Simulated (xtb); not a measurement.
Cl₆W, charge +2, singlet, geometry from GFN2-xTB of the parent state (such geometries of metal compounds can be far from the true shape) (a state made from the parent by changing its charge); GFN1-xTB (xtb 6.7.1).

The xtb input:
```
$ xtb mol.xyz --gfn 1 --chrg 2 --uhf 0 --json

# file mol.xyz
7

W      0.00000000     0.00000000    -0.00000000
Cl     2.02226489     0.85548730    -0.65573385
Cl     0.66207550     0.11426121     2.19089048
Cl    -0.66207550    -0.11426121    -2.19089048
Cl    -2.02226489    -0.85548730     0.65573385
Cl    -0.85058887     2.12284868     0.14633082
Cl     0.85058887    -2.12284868    -0.14633082
```

It wrote (shortened):

```
   ID    Z sym.   atoms
    1   74 W      1
    2   17 Cl     2-7

           -------------------------------------------------
          |                Calculation Setup                |
           -------------------------------------------------

           -------------------------------------------------
          |                 G F N 1 - x T B                 |
           -------------------------------------------------

          ...................................................
          :                      SETUP                      :
          :.................................................:
          :  # basis functions                  70          :
          :  # atomic orbitals                  63          :
          :  # shells                           21          :
          :  # electrons                        46          :
          :  # halogen bonds                     0          :
          :  max. iterations                   250          :
          :  Hamiltonian                  GFN1-xTB          :
          :  restarted?                      false          :
          :  GBSA solvation                  false          :
          :  PC potential                    false          :
          :  electronic temp.          300.0000000     K    :
          :  accuracy                    1.0000000          :
          :  -> integral cutoff          0.2500000E+02      :
          :  -> integral neglect         0.1000000E-07      :
          :  -> SCF convergence          0.1000000E-05 Eh   :
          :  -> wf. convergence          0.2000000E-04 e    :
          :  Broyden damping             0.4000000          :
          :  net charge                          2          :
          :  unpaired electrons                  0          :
          ...................................................

 iter      E             dE          RMSdq      gap      omega  full diag
   1    -26.7455474 -0.267455E+02  0.651E+00    0.00       0.0  T
   2    -26.7658247 -0.202773E-01  0.377E+00    0.00       1.0  T
   3    -26.7658520 -0.273470E-04  0.179E+00    0.00       1.0  T
   4    -26.7658577 -0.568536E-05  0.238E-02    0.00       1.6  T
   5    -26.7658577 -0.205638E-07  0.977E-03    0.00       3.9  T
   6    -26.7658577 -0.506343E-09  0.444E-04    0.00      85.1  T
   7    -26.7658577 -0.762867E-09  0.138E-04    0.00     274.9  T
   8    -26.7658577 -0.228404E-10  0.149E-06    0.00   25427.1  T

   *** convergence criteria satisfied after 8 iterations ***

         :::::::::::::::::::::::::::::::::::::::::::::::::::::
         ::                     SUMMARY                     ::
         :::::::::::::::::::::::::::::::::::::::::::::::::::::
         :: total energy             -26.731094962834 Eh    ::
         :: gradient norm              0.017860986284 Eh/a0 ::
         :: HOMO-LUMO gap              0.000000000035 eV    ::
         ::.................................................::
         :: SCC energy               -26.765857739428 Eh    ::
         :: -> electrostatic           0.453415649130 Eh    ::
         :: repulsion energy           0.041759520142 Eh    ::
         :: dispersion energy         -0.006996743548 Eh    ::
         :: halogen bond corr.         0.000000000000 Eh    ::
         :: add. restraining           0.000000000000 Eh    ::
         :: total charge               2.000000000837 e     ::
         :::::::::::::::::::::::::::::::::::::::::::::::::::::

           -------------------------------------------------
          |                Property Printout                |
           -------------------------------------------------

    * Orbital Energies and Occupations

         #    Occupation            Energy/Eh            Energy/eV
      -------------------------------------------------------------
         1        2.0000           -1.3270275             -36.1103
       ...           ...                  ...                  ...
        11        2.0000           -0.8759273             -23.8352
        12        2.0000           -0.8759273             -23.8352
        13        2.0000           -0.8592265             -23.3807
        14        2.0000           -0.8592265             -23.3807
        15        2.0000           -0.8592265             -23.3807
        16        2.0000           -0.8279578             -22.5299
        17        2.0000           -0.8279578             -22.5299
        18        2.0000           -0.8279578             -22.5299
        19        1.8130           -0.8175967             -22.2479
        20        1.8130           -0.8175967             -22.2479
        21        1.8130           -0.8175967             -22.2479
        22        1.5203           -0.8165346             -22.2190
        23        1.5203           -0.8165346             -22.2190 (HOMO)
        24        1.5203           -0.8165346             -22.2190 (LUMO)
        25                         -0.7174197             -19.5220
        26                         -0.7174197             -19.5220
        27                         -0.7174197             -19.5220
        28                         -0.5522116             -15.0264
        29                         -0.5522116             -15.0264
        30                         -0.4497124             -12.2373
        31                         -0.4487711             -12.2117
        32                         -0.4474619             -12.1761
        33                         -0.4474619             -12.1761
        34                         -0.4474619             -12.1761
       ...                                ...                  ...
        63                          0.5509428              14.9919
      -------------------------------------------------------------
                  HL-Gap            0.0000000 Eh            0.0000 eV
             Fermi-level           -0.8154386 Eh          -22.1892 eV

  Mulliken/CM5 charges         n(s)   n(p)   n(d)
     1W     1.22964  1.67577   0.409  0.910  3.451
     2Cl    0.12839  0.05404   1.888  4.992 -0.009
     3Cl    0.12839  0.05404   1.888  4.992 -0.009
     4Cl    0.12839  0.05404   1.888  4.992 -0.009
     5Cl    0.12839  0.05404   1.888  4.992 -0.009
     6Cl    0.12839  0.05404   1.888  4.992 -0.009
     7Cl    0.12839  0.05404   1.888  4.992 -0.009

Wiberg/Mayer (AO) data.
largest (>0.10) Wiberg bond orders for each atom

 ---------------------------------------------------------------------------
     #   Z sym  total        # sym  WBO       # sym  WBO       # sym  WBO
 ---------------------------------------------------------------------------
     1  74 W    6.712 --     6 Cl   1.119     7 Cl   1.119     3 Cl   1.119
                             5 Cl   1.119     4 Cl   1.119     2 Cl   1.119
     2  17 Cl   1.326 --     1 W    1.119     5 Cl   0.159
     3  17 Cl   1.326 --     1 W    1.119     4 Cl   0.159
     4  17 Cl   1.326 --     1 W    1.119     3 Cl   0.159
     5  17 Cl   1.326 --     1 W    1.119     2 Cl   0.159
     6  17 Cl   1.326 --     1 W    1.119     7 Cl   0.159
     7  17 Cl   1.326 --     1 W    1.119     6 Cl   0.159
 ---------------------------------------------------------------------------

Topologies differ in total number of bonds
Writing topology from bond orders to xtbtopo.mol

 dipole moment from electron density (au)
     X       Y       Z
  -0.0000   0.0000   0.0000  total (Debye):    0.000

           -------------------------------------------------
          | TOTAL ENERGY              -26.731094962834 Eh   |
          | GRADIENT NORM               0.017860986284 Eh/α |
          | HOMO-LUMO GAP               0.000000000035 eV   |
           -------------------------------------------------

normal termination of xtb
```
